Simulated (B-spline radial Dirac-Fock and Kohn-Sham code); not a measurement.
## Hs 6d5/2: cross section and angular parameters

System: the Hs atom in the configuration 1s2 2s2 2p6 3s2 3p6 3d10 4s2 4p6 4d10 4f14 5s2 5p6 5d10 5f14 6s2 6p6 6d6 7s2 (predicted ground configuration); threshold 7.21 eV (orbital energy of the model). Model: Dirac-Hartree-Slater photoionisation with a Latter tail; cross sections with all multipoles, angular parameters from the dipole term and its interference with E2. Program: a radial atomic solver.

```csv
hν (eV),σ (kb),β,γ,δ
59.4,1880,1.385,0.094,0.016
80,702,1.720,0.113,0.005
82.7,625,1.755,0.103,0.003
105,266,1.956,-0.018,-0.001
112,210,1.986,-0.026,0.000
118,174,1.997,-0.012,0.000
141,90.8,1.911,0.188,-0.010
171,46.4,1.477,0.507,-0.045
236,20.4,0.077,0.456,-0.069
250,18.7,-0.130,0.356,-0.058
400,13.9,-0.245,-0.058,0.055
457,13.2,-0.038,0.003,0.065
690,10.3,0.563,0.245,0.048
1000,7.24,0.945,0.298,0.019
1150,6.13,1.053,0.268,0.011
1200,5.81,1.083,0.256,0.008
2000,2.73,1.336,0.046,-0.002
3100,1.22,1.434,-0.037,0.007
3320,1.07,1.441,-0.031,0.010
3870,0.776,1.452,0.004,0.017
3920,0.755,1.452,0.009,0.017
4240,0.638,1.453,0.041,0.021
5414.7,?,?,?,?
6000,0.288,1.435,0.284,0.044
8690,0.113,1.375,0.704,0.078
9251.7,0.0959,1.362,0.788,0.086
10000,0.0777,1.344,0.896,0.095
10500,0.0680,1.332,0.967,0.102
11800,0.0492,1.302,1.143,0.119
12000,0.0469,1.298,1.169,0.122
```

**Question.** Give the values at Cr Kα (5414.7 eV).

**Answer.** σ = 0.368 kb, β = 1.444, γ = 0.195, δ = 0.036.

Values without a named source are computed, but for edge energies of neutral atoms, which are taken from tables.
